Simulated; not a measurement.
Results of a calculation; reference values are marked as such.
Ionisation of the protactinium ion Pa3+, [Rn] 5f2, to [Rn] 5f1 as the strength of local exchange is varied. Level of theory: Dirac Kohn-Sham, Slater X-alpha exchange (alpha = 2/3 is LDA exchange), no correlation, spin-unpolarised, spherical densities, finite nucleus; open shells fill j = l - 1/2 first; Fermi nuclear charge, rms radius 5.6995 fm (a radial shooting solver on a logarithmic mesh with Libxc functionals).

\begin{tabular}{lrrrrr}
alpha & E(Pa3+) (hartree) & exchange (hartree) & IE (eV) & -e of the level emptied (eV) & <r> of it (bohr) \\ \hline
0.636 & -27241.3640 & -424.0575 & 29.067 & 22.427 (5f5/2) & 1.507 \\
0.667 & -27262.0413 & -445.0645 & 29.770 & 23.065 (5f5/2) & 1.491 \\
0.68 & -27270.7171 & -453.8832 & 30.068 & 23.336 (5f5/2) & 1.484 \\
0.723 & -27299.4336 & -483.0918 & 31.063 & 24.246 (5f5/2) & 1.464 \\
0.804 & -27353.6094 & -538.2757 & 32.986 & 26.012 (5f5/2) & 1.428 \\
\end{tabular}

NIST Atomic Spectra Database: 30.9 +/- 0.4 eV (semi-empirical). The Delta-SCF value meets it near alpha = 0.72. Spin polarisation and multiplet splitting are left out, so open shells lie too high by an amount that depends on their filling.

Beside tabulated values, note that spin-unpolarised runs miss the spin-polarisation part of the exchange energy of open shells.

Time and hardware: 10 timed runs behind this needed 0.23 to 0.24 s of wall time each (median 0.23 s), on one thread (processor not recorded).
